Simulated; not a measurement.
Bk83+, 14 electrons, occupied as [Ne] 3s2 3p2. All-electron calculation, Dirac Kohn-Sham, relativistic LDA (MacDonald-Vosko exchange, VWN5 correlation), spin-unpolarised, spherical densities, finite nucleus; open shells fill j = l - 1/2 first; Fermi nuclear charge, rms radius 5.82 fm (estimated from 0.836 A^(1/3) + 0.57 fm). Program: a radial shooting solver on a logarithmic mesh with Libxc functionals.

Unscreened Slater integrals over Kohn-Sham orbitals (cm^-1). Large and small components are both included. Empty in this configuration: 3p3/2.

\begin{tabular}{lr}
integral & value \\ \hline
F0(3p1/2,3p1/2) & 1676900 \\
F0(3p1/2,3s1/2) & 1604300 \\
G1(3p1/2,3s1/2) & 961410 \\
F0(3p1/2,2p3/2) & 2162800 \\
G2(3p1/2,2p3/2) & 246520 \\
F0(3p1/2,2p1/2) & 2285800 \\
G0(3p1/2,2p1/2) & 292630 \\
F0(3p1/2,3p3/2) & 1561000 \\
G2(3p1/2,3p3/2) & 704130 \\
F0(3s1/2,3s1/2) & 1548200 \\
F0(3s1/2,2p3/2) & 2006700 \\
G1(3s1/2,2p3/2) & 212530 \\
F0(3s1/2,2p1/2) & 2099400 \\
G1(3s1/2,2p1/2) & 216870 \\
F0(3s1/2,3p3/2) & 1506700 \\
G1(3s1/2,3p3/2) & 958780 \\
F0(2p3/2,2p3/2) & 3837600 \\
F2(2p3/2,2p3/2) & 1821400 \\
F0(2p3/2,2p1/2) & 4241100 \\
G2(2p3/2,2p1/2) & 1705400 \\
F0(2p3/2,3p3/2) & 1949200 \\
F2(2p3/2,3p3/2) & 527330 \\
G0(2p3/2,3p3/2) & 215550 \\
G2(2p3/2,3p3/2) & 235930 \\
F0(2p1/2,2p1/2) & 4863700 \\
F0(2p1/2,3p3/2) & 2039000 \\
G2(2p1/2,3p3/2) & 228160 \\
F0(3p3/2,3p3/2) & 1472800 \\
F2(3p3/2,3p3/2) & 723260 \\
\end{tabular}

Cost: the calculation behind this needed 0.04 s (wall time) on one thread (processor not recorded).
